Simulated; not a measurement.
Results of a calculation; reference values are marked as such.
Lv, configuration [Rn] 5f14 6d10 7s2 7p4 (a chosen configuration; the ground configuration is not known).

Level of theory: Dirac Kohn-Sham, PW91, spin-unpolarised, spherical densities, point nucleus; open shells fill j = l - 1/2 first (a radial shooting solver on a logarithmic mesh with Libxc functionals).

Energy parts (eV):
part                       energy
total                 -1429113.96
kinetic                2220644.59
electron-nucleus      -4128870.83
Hartree                 499961.50
exchange-correlation    -20849.21

Orbitals (lengths in bohr, moments of r in powers of bohr; <r^-3> diverges for s and p1/2; r(max) is where P^2 peaks):
| orbital | occ. | eigenvalue (eV) | <r^2> | <r> | <r^-3> | r(max) |
|---|---|---|---|---|---|---|
| 1s1/2 | 2 | -213595.6 | 0.0001205 | 0.009004 | - | 0.004631 |
| 2s1/2 | 2 | -44244.20 | 0.001705 | 0.03702 | - | 0.03182 |
| 2p1/2 | 2 | -42841.89 | 0.001087 | 0.02852 | - | 0.02022 |
| 2p3/2 | 4 | -29388.68 | 0.002243 | 0.04282 | 85060 | 0.03315 |
| 3s1/2 | 2 | -11946.19 | 0.01145 | 0.09917 | - | 0.09267 |
| 3p1/2 | 2 | -11339.97 | 0.01001 | 0.09169 | - | 0.08424 |
| 3p3/2 | 4 | -8061.257 | 0.01604 | 0.1172 | 23540 | 0.1092 |
| 3d3/2 | 4 | -7252.117 | 0.01168 | 0.09966 | 4276 | 0.08222 |
| 3d5/2 | 6 | -6726.137 | 0.01318 | 0.1064 | 2749 | 0.08810 |
| 4s1/2 | 2 | -3479.495 | 0.05162 | 0.2132 | - | 0.2060 |
| 4p1/2 | 2 | -3195.673 | 0.05016 | 0.2092 | - | 0.2008 |
| 4p3/2 | 4 | -2250.006 | 0.07416 | 0.2553 | 7022 | 0.2461 |
| 4d3/2 | 4 | -1853.127 | 0.06991 | 0.2463 | 1256 | 0.2321 |
| 4d5/2 | 6 | -1708.797 | 0.07651 | 0.2580 | 776.3 | 0.2432 |
| 4f5/2 | 6 | -1189.470 | 0.06467 | 0.2369 | 213.7 | 0.1977 |
| 4f7/2 | 8 | -1146.511 | 0.06754 | 0.2424 | 192.0 | 0.2024 |
| 5s1/2 | 2 | -941.1780 | 0.1973 | 0.4197 | - | 0.4089 |
| 5p1/2 | 2 | -815.3623 | 0.2046 | 0.4264 | - | 0.4128 |
| 5p3/2 | 4 | -537.4287 | 0.2975 | 0.5148 | 2059 | 0.4964 |
| 5d3/2 | 4 | -367.3761 | 0.3301 | 0.5399 | 337.2 | 0.5100 |
| 5d5/2 | 6 | -329.6302 | 0.3611 | 0.5649 | 203.8 | 0.5324 |
| 6s1/2 | 2 | -190.4699 | 0.7826 | 0.8385 | - | 0.7977 |
| 6p1/2 | 2 | -143.5651 | 0.8827 | 0.8889 | - | 0.8342 |
| 5f5/2 | 6 | -126.6358 | 0.4660 | 0.6350 | 43.71 | 0.5622 |
| 5f7/2 | 8 | -118.1222 | 0.4880 | 0.6499 | 38.63 | 0.5739 |
| 6p3/2 | 4 | -80.0882 | 1.375 | 1.109 | 441.4 | 1.024 |
| 6d3/2 | 4 | -27.8359 | 2.123 | 1.366 | 51.23 | 1.183 |
| 6d5/2 | 6 | -22.3118 | 2.438 | 1.461 | 29.08 | 1.251 |
| 7s1/2 | 2 | -20.6289 | 4.328 | 1.964 | - | 1.738 |
| 7p1/2 | 2 | -9.8191 | 6.373 | 2.364 | - | 1.990 |
| 7p3/2 | 2 | -3.6018 | 13.94 | 3.463 | 33.50 | 2.758 |

The highest occupied level is 7p3/2 at -3.602 eV. Summed over all electrons, <r^2> = 95.84 bohr^2, which gives a Langevin (diamagnetic) susceptibility term of -75.9 x 10^-6 cm^3/mol. The density falls to 0.001 e/bohr^3 at r = 4.83 bohr.

Timing: the calculation behind this took 0.35 s (wall time) on one thread (processor not recorded).
